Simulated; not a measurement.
Problem. The bohrium ion Bh+, configuration [Rn] 5f14 6d3 7s2 7p1 (not the ground configuration). All-electron calculation, scalar-relativistic Kohn-Sham, PBEsol, spin-polarised, spherical densities, finite nucleus; open shells are filled with parallel spins first (spin-orbit coupling, left out, can overturn this in heavy ions); Fermi nuclear charge, rms radius 5.97 fm (estimated from 0.836 A^(1/3) + 0.57 fm). Program: a radial shooting solver on a logarithmic mesh with Libxc functionals. Some entries of the table are withheld. Estimate them.

orbital,occ.,eigenvalue (hartree),<r> (bohr)
1s up,1,-6240.946,0.01069
1s down,1,-6240.945,0.01069
2s up,1,-1242.859,0.04484
2s down,1,-1242.856,0.04484
2p up,3,-963.6008,0.04412
2p down,3,-963.5980,0.04412
3s up,1,-328.9201,0.1165
3s down,1,-328.9189,0.1165
3p up,3,-253.8506,0.1247
3p down,3,-253.8494,0.1247
3d up,5,-203.6462,0.1146
3d down,5,-203.6441,0.1146
4s up,1,-91.60068,0.2490
4s down,1,-91.59815,0.2490
4p up,3,-67.25319,0.2758
4p down,3,-67.25082,0.2758
4d up,5,-48.12918,0.2847
4d down,5,-48.12640,0.2847
4f up,7,-29.68825,0.2720
4f down,7,-29.68563,0.2720
5s up,1,-22.82906,0.4965
5s down,1,-22.82314,0.4965
5p up,3,-14.83729,0.5696
5p down,3,-14.83211,0.5696
5d up,5,-8.04454,0.6492
5d down,5,-8.03911,0.6489
6s up,1,-4.08836,1.052
6s down,1,-4.05967,1.048
6p up,3,-2.10989,1.323
6p down,3,-2.05595,1.313
5f up,7,(1),0.8307
5f down,7,(2),0.8260
7s up,1,-0.65104,2.592
6d up,3,-0.60990,1.968
7s down,1,-0.57719,2.635
6d down,0,-0.53281,1.974
7p up,1,(3),3.597
7p down,0,(4),3.752

Solution. 
(1) 5f up eigenvalue (hartree): -1.82621
(2) 5f down eigenvalue (hartree): -1.81194
(3) 7p up eigenvalue (hartree): -0.32249
(4) 7p down eigenvalue (hartree): -0.26968

Timing: the calculation behind this took 0.37 s (wall time) on one thread (processor not recorded).
